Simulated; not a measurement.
CrCl hexadecafluorophthalocyanine (CrC₃₂N₈ClF₁₆). Total charge 0; quartet. Geometry PBE-D4/def2-SVP.

```xyz
58

F     0.055   -7.759    1.268
C    -0.116   -6.582    0.668
C    -0.639   -6.554   -0.645
F    -0.943   -7.706   -1.241
C    -0.838   -5.335   -1.320
F    -1.334   -5.352   -2.554
C    -0.499   -4.151   -0.653
C     0.025   -4.179    0.666
C     0.220   -5.391    1.340
F     0.707   -5.460    2.575
C     0.258   -2.793    1.050
N     0.749   -2.436    2.227
C     0.949   -1.178    2.585
N     0.705   -0.038    1.839
C     1.058    1.071    2.589
N     0.982    2.344    2.235
C     0.529    2.751    1.059
N     0.074    1.968    0.012
C    -0.303    2.795   -1.032
N    -0.788    2.438   -2.211
C    -0.994    1.180   -2.567
N    -0.751    0.040   -1.820
C    -1.103   -1.069   -2.571
N    -1.021   -2.343   -2.220
C    -0.574   -2.749   -1.041
N    -0.119   -1.966    0.006
C    -1.611   -0.626   -3.863
C    -2.105   -1.322   -4.973
F    -2.187   -2.649   -5.015
C    -2.526   -0.574   -6.088
F    -2.999   -1.193   -7.169
C    -2.457    0.838   -6.086
F    -2.868    1.504   -7.164
C    -1.965    1.538   -4.968
F    -1.919    2.866   -5.005
C    -1.542    0.793   -3.860
C    -0.093    4.182   -0.639
C    -0.316    5.396   -1.301
F    -0.808    5.465   -2.535
C     0.000    6.587   -0.622
F    -0.192    7.766   -1.213
C     0.523    6.560    0.692
F     0.807    7.713    1.295
C     0.743    5.340    1.358
F     1.234    5.357    2.594
C     0.432    4.155    0.680
C     1.542    0.629    3.890
C     2.008    1.327    5.012
F     2.086    2.654    5.055
C     2.408    0.580    6.135
F     2.861    1.200    7.224
C     2.339   -0.832    6.133
F     2.729   -1.497    7.220
C     1.868   -1.533    5.007
F     1.817   -2.861    5.046
C     1.473   -0.789    3.888
Cr    0.201   -0.010   -0.080
Cl    2.231   -0.108   -0.890
```

The 6-31G sets use Cartesian d functions. Single mean-field runs in 6-31G, def2-SVP are fitted with def2-universal-jkfit. At HF/6-31G the charge 0 quartet is spin-contaminated (final ⟨S²⟩ up to 8.06, 3.75 for a pure state).

Question: Estimate the α-spin orbital energies around the gap (eV) with HF/6-31G, PBE-D4/def2-SVP, r2SCAN-D4/def2-SVP, B97M-V/def2-SVP, PBE0-D4/def2-SVP.

Answer: 
```json
{"orbital": "HOMO−5", "HF/6-31G": "-11.64", "PBE-D4/def2-SVP": "-6.65", "r2SCAN-D4/def2-SVP": "-7.06", "B97M-V/def2-SVP": "-7.10", "PBE0-D4/def2-SVP": "-8.02"}
{"orbital": "HOMO−4", "HF/6-31G": "-11.57", "PBE-D4/def2-SVP": "-6.64", "r2SCAN-D4/def2-SVP": "-7.05", "B97M-V/def2-SVP": "-7.10", "PBE0-D4/def2-SVP": "-8.02"}
{"orbital": "HOMO−3", "HF/6-31G": "-11.53", "PBE-D4/def2-SVP": "-6.20", "r2SCAN-D4/def2-SVP": "-6.88", "B97M-V/def2-SVP": "-7.09", "PBE0-D4/def2-SVP": "-8.00"}
{"orbital": "HOMO−2", "HF/6-31G": "-11.37", "PBE-D4/def2-SVP": "-5.69", "r2SCAN-D4/def2-SVP": "-6.35", "B97M-V/def2-SVP": "-6.50", "PBE0-D4/def2-SVP": "-7.74"}
{"orbital": "HOMO−1", "HF/6-31G": "-10.75", "PBE-D4/def2-SVP": "-5.69", "r2SCAN-D4/def2-SVP": "-6.35", "B97M-V/def2-SVP": "-6.50", "PBE0-D4/def2-SVP": "-7.74"}
{"orbital": "HOMO", "HF/6-31G": "-9.07", "PBE-D4/def2-SVP": "-5.52", "r2SCAN-D4/def2-SVP": "-5.80", "B97M-V/def2-SVP": "-5.76", "PBE0-D4/def2-SVP": "-6.31"}
{"orbital": "LUMO", "HF/6-31G": "-1.38", "PBE-D4/def2-SVP": "-4.20", "r2SCAN-D4/def2-SVP": "-4.34", "B97M-V/def2-SVP": "-4.29", "PBE0-D4/def2-SVP": "-3.98"}
{"orbital": "LUMO+1", "HF/6-31G": "-0.75", "PBE-D4/def2-SVP": "-4.11", "r2SCAN-D4/def2-SVP": "-4.34", "B97M-V/def2-SVP": "-4.29", "PBE0-D4/def2-SVP": "-3.98"}
{"orbital": "LUMO+2", "HF/6-31G": "0.40", "PBE-D4/def2-SVP": "-4.11", "r2SCAN-D4/def2-SVP": "-4.23", "B97M-V/def2-SVP": "-4.29", "PBE0-D4/def2-SVP": "-3.45"}
{"orbital": "LUMO+3", "HF/6-31G": "1.12", "PBE-D4/def2-SVP": "-2.82", "r2SCAN-D4/def2-SVP": "-2.94", "B97M-V/def2-SVP": "-2.87", "PBE0-D4/def2-SVP": "-2.31"}
{"orbital": "LUMO+4", "HF/6-31G": "1.68", "PBE-D4/def2-SVP": "-2.70", "r2SCAN-D4/def2-SVP": "-2.77", "B97M-V/def2-SVP": "-2.73", "PBE0-D4/def2-SVP": "-2.08"}
{"orbital": "LUMO+5", "HF/6-31G": "2.02", "PBE-D4/def2-SVP": "-2.15", "r2SCAN-D4/def2-SVP": "-2.17", "B97M-V/def2-SVP": "-2.13", "PBE0-D4/def2-SVP": "-1.49"}
{"orbital": "β HOMO", "HF/6-31G": "-9.03", "PBE-D4/def2-SVP": "-5.47", "r2SCAN-D4/def2-SVP": "-5.73", "B97M-V/def2-SVP": "-5.71", "PBE0-D4/def2-SVP": "-6.23"}
{"orbital": "β LUMO", "HF/6-31G": "-1.54", "PBE-D4/def2-SVP": "-4.39", "r2SCAN-D4/def2-SVP": "-4.53", "B97M-V/def2-SVP": "-4.49", "PBE0-D4/def2-SVP": "-4.16"}
```

Timing: 5 timed runs behind this (inputs of 58 atoms) took 13 to 31 s of wall time each (median 23 s), on one NVIDIA H100 GPU, with 4 threads of AMD EPYC 7R13. Of these: PBE-D4/def2-SVP single point, 13 s; r2SCAN-D4/def2-SVP single point, 20 s; B97M-V/def2-SVP single point, 23 s; PBE0-D4/def2-SVP single point, 31 s. Launch command: `dft run in.yaml --threads 4 --pin off --events-out ev --progress --plain --max-ram 41984MiB --backend cuda --devices 0, --max-vram 37GiB`. The times give a sense of scale, and aren't a controlled comparison. The hosts and some GPUs were shared, so the times are rough. The program was a development build.
